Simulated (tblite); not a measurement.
Compound: C₇H₁₀N (doublet state).
Atom-mapped SMILES: `[H]/[C:1]=[CH:2]\[N:3]=[C:4]1/[CH2:5][CH2:6][C@@H:7]1[CH3:8]` (hydrogens: H9 on C1; H10 on C2; H11, H12 on C5; H13, H14 on C6; H15 on C7; H16, H17, H18 on C8)

Structure optimised with GFN2-xTB, isolated species. This method treats the open shell by occupation alone, without spin polarisation.

Q: List the bond lengths, angles and torsions at this level.

A: 
| bond | length (bohr) | order |
| --- | --- | --- |
| C1=C2 | 2.450 | double |
| C2–N3 | 2.666 | single |
| N3=C4 | 2.373 | double |
| C4–C5 | 2.859 | single |
| C5–C6 | 2.911 | single |
| C6–C7 | 2.919 | single |
| C7–C8 | 2.873 | single |
| C4–C7 | 2.848 | single |
| C1–H9 | 2.010 | single |
| C2–H10 | 2.065 | single |
| C5–H11 | 2.060 | single |
| C5–H12 | 2.060 | single |
| C6–H13 | 2.056 | single |
| C6–H14 | 2.055 | single |
| C7–H15 | 2.065 | single |
| C8–H16, C8–H17, C8–H18 | 2.055 | single |

Bonds in one row agree within 0.02 bohr and their mean is given. Orders are formal, as drawn. A selection of angles:
| angle | degrees |
| --- | --- |
| C1–C2–N3 | 124.8 |
| C2–N3–C4 | 120.2 |
| N3–C4–C5 | 137.7 |
| N3–C4–C7 | 129.5 |
| C5–C4–C7 | 92.8 |
| C4–C5–C6 | 88.4 |
| C5–C6–C7 | 90.3 |
| C6–C7–C8 | 117.1 |
| C4–C7–C6 | 88.4 |
| C4–C7–C8 | 115.4 |

Dihedral angles: C1–C2–N3–C4 179° (antiperiplanar); C2–N3–C4–C5 -1° (synperiplanar); N3–C4–C5–C6 -177° (antiperiplanar); C4–C5–C6–C7 -2° (synperiplanar); C5–C6–C7–C8 120° (anticlinal); N3–C4–C7–C6 177° (antiperiplanar).

The 4-membered ring C4–C5–C6–C7 has internal angles of 88.4° to 92.8°; it is almost planar, 0.01 Å rms from its mean plane, widest ring torsion 2°. The C–N distances run from 1.256 Å (N3=C4, drawn double) to 1.411 Å (C2–N3, drawn single), a spread of 0.155 Å. C4 (carbon bonded to 2 C and N) is planar (angles 137.7°, 129.5° and 92.8°, sum 360.0°, 0.01 Å off the plane of its three neighbours). C2 (carbon bonded to C, N and H) is planar (angles 124.8°, 119.8° and 115.5°, sum 360.0°, 0.00 Å off the plane of its three neighbours). The 6 C–C bonds span 1.296 Å (C1=C2, drawn double) to 1.545 Å (C6–C7, drawn single), a spread of 0.249 Å. Of the pairs four or more bonds apart, C5···H10 is among the closest relative to their van der Waals radii: 2.70 Å, 93 % of the sum of Bondi's values.

Point group: C1 (no symmetry element, even within 0.4 Å). Its GFN2-xTB frequencies are all real (lowest 21 cm⁻¹).

One conformer stands for the species.

The numbers are calculated, not measured.

Wall-clock times with 18 atoms in the input: GFN2-xTB harmonic vibrations run, 1 s; GFN2-xTB geometry optimisation, 1.1 s. They ran on one thread of AMD EPYC. Each time covers all that its run computed. The hosts were shared, so the times are rough.
